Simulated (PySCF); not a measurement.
Work out the structure from these simulated measurements.

Formula: C5H10N2OSi.

| Item | Value |
| --- | --- |
| Rotational structure | rotational constants A, B, C: 2.027, 1.090, 0.895 GHz [PBE0-D3(BJ)/def2-SVP] |
| UV, first state | lowest singlet excitation: 5.41 eV (229 nm, f = 0.028) [TDDFT PBE0/def2-SVPD] |
| Dipole | 0.80 D [PBE0/def2-SVPD] |
| 13C NMR | chemical shifts (computed TMS as zero) by class: 101.6 (1 C), 87.5 (1 C), 51.7 (1 C), 45.7 (2 C) ppm [GIAO CAM-B3LYP/pcSseg-1] |
| NMR, other nuclei | isotropic shieldings of nuclei other than C and H, by class: 226 (2 N), 289 (1 O), 386 (1 Si) ppm [GIAO CAM-B3LYP/pcSseg-1] |
| Valence photoelectron | vertical ionisation energy: 8.32 eV [ΔSCF PBE0/def2-SVPD] |
| Polarisability | 98.6 au [PBE0/def2-SVPD] |

The electronic properties come from PySCF, for the isolated species, density fitting. Levels stand in brackets. Isolated species at its PBE0-D3(BJ)/def2-SVP geometry (one conformer only). NMR values are class means; diastereotopic atoms form classes of their own.

Task: Give a SMILES that accounts for the data.

Result: Numbering: `[CH:1]#[C:2][Si:3]1([O:4][CH3:5])[NH:6][CH2:7][CH2:8][NH:9]1`. Its formula, C5H10N2OSi, gives 3 degrees of unsaturation: 1 ring and 2 π bonds in the structure found. 5 carbons fall into 4 classes; from least to most shielded: terminal alkyne carbon [C1] (101.6 ppm), alkyne carbon [C2] (87.5 ppm), methoxy carbon [C5] (51.7 ppm), ring sp3 carbon bound to nitrogen [C7/C8] (45.7 ppm, 2 C). The other shieldings belong to: 226 ppm, silicon-bound nitrogen [N6/N9]; 289 ppm, silyl ether oxygen [O4]; 386 ppm, oxygen-bound silicon [Si3]. The first electron is taken from the HOMO, whose largest Löwdin shares are 0.33 on a silicon-bound nitrogen, 0.28 on a silicon-bound nitrogen, 0.07 on an sp3 carbon bound to nitrogen and 0.06 on an sp3 carbon bound to nitrogen. The optimised geometry has point group C1 and is an asymmetric top. Structure: `C#C[Si]1(OC)NCCN1`. Computed isomers that give other values at the same levels: `COCc1cncn1[SiH3]` (13C chemical shifts (computed TMS as zero) by class: 149.8 (1 C), 139.7 (1 C), 139.4 (1 C), 67.1 (1 C), 56.5 (1 C) ppm); `C=N[Si@H](C)OCCC#N` (13C chemical shifts (computed TMS as zero) by class: 186.0 (1 C), 127.4 (1 C), 60.9 (1 C), 23.1 (1 C), 0.5 (1 C) ppm); `CN[Si@@H](N)c1ccco1` (13C chemical shifts (computed TMS as zero) by class: 164.4 (1 C), 155.1 (1 C), 133.4 (1 C), 118.6 (1 C), 30.9 (1 C) ppm). The assignments are read from this structure; whether some other isomer fits the data as well wasn't checked.

Wall time of the runs with 19 atoms in the input: CAM-B3LYP/pcSseg-1 NMR shielding (4 runs), 83 s to 2.3 min each; PBE0-D3(BJ)/def2-SVP geometry optimisation, 5.3 min; TDDFT PBE0/def2-SVPD, 13 min. They ran on one thread of Arm Neoverse N1 or Intel Xeon at 2.5 GHz. This isn't a like-for-like benchmark. The hosts were shared with other jobs, which can slow a run.
